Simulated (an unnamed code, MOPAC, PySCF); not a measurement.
Isomers of H3B2N. All species are isolated molecules in the gas phase. One relaxed conformer stands for each flexible species; it need not be the lowest. Strings in code marks are SMILES.

Quantity: electronic energy of isomers of H3B2N relative to `B=NB`, in kcal/mol. All species are taken as closed-shell singlets. The restricted reference of `B=BN` is unstable towards unrestricted orbitals, and its frontier orbitals lie close together, so its triplet may lie lower than the singlet given here. Semi-empirical values (MOPAC) are differences of heats of formation.

Level 1: frozen-core CCSD(T)/cc-pVQZ // CAM-B3LYP-D3(BJ)/def2-TZVP (unnamed code)
Level 2: PBE-D3(BJ)/def2-TZVP // CAM-B3LYP-D3(BJ)/def2-TZVP (PySCF)
Level 3: HF/3-21G // CAM-B3LYP-D3(BJ)/def2-TZVP (PySCF)
Level 4: PM3 // CAM-B3LYP-D3(BJ)/def2-TZVP (MOPAC)

```json
[
 {"species": "`B=BN`", "level 2": "65.9", "level 3": "70.3", "level 4": "68.5"},
 {"species": "`BB=N`", "level 2": "26.3", "level 3": "30.0", "level 4": "17.2"}
]
```

### Question
What does level 1 give for each?

### Answer

- `B=BN`: 68.6
- `BB=N`: 26.3
